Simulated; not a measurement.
Polarisability of the berkelium ion Bk3+, [Rn] 5f8, at imaginary frequency. Method: scalar-relativistic Kohn-Sham, LB94 model potential, spin-polarised, spherical densities, finite nucleus; open shells are filled with parallel spins first (spin-orbit coupling, left out, can overturn this in heavy ions); Fermi nuclear charge, rms radius 5.82 fm (estimated from 0.836 A^(1/3) + 0.57 fm); computed with a radial shooting solver on a logarithmic mesh with Libxc functionals. Response by self-consistent Sternheimer equations with the Hartree and adiabatic LDA kernel, the relativistic mass of each level held fixed and spin-orbit coupling left out.

w (hartree)  alpha1(iw) (bohr^3)
0.00266                    7.878
0.0143                     7.875
0.0360                     7.861
0.0697                     7.813
0.118                      7.700
0.186                      7.476
0.280                      7.097
0.413                      6.539
0.605                      5.783
0.892                      4.796
1.35                       3.590
2.12                       2.323
3.59                       1.236
6.94                      0.4860
17.5                      0.1110

Static values: alpha1 = 7.878 bohr^3 (1.167 angstrom^3; uncoupled 17.01). C6 = 56.63, triple-dipole C9 = 300.8 atomic units. One-pole (London) frequency 4 C6 / (3 alpha1^2) = 1.217 hartree, against 1.422 for minus the highest occupied eigenvalue.

Time and hardware: the run behind this took 2.3 s on one thread (processor not recorded).
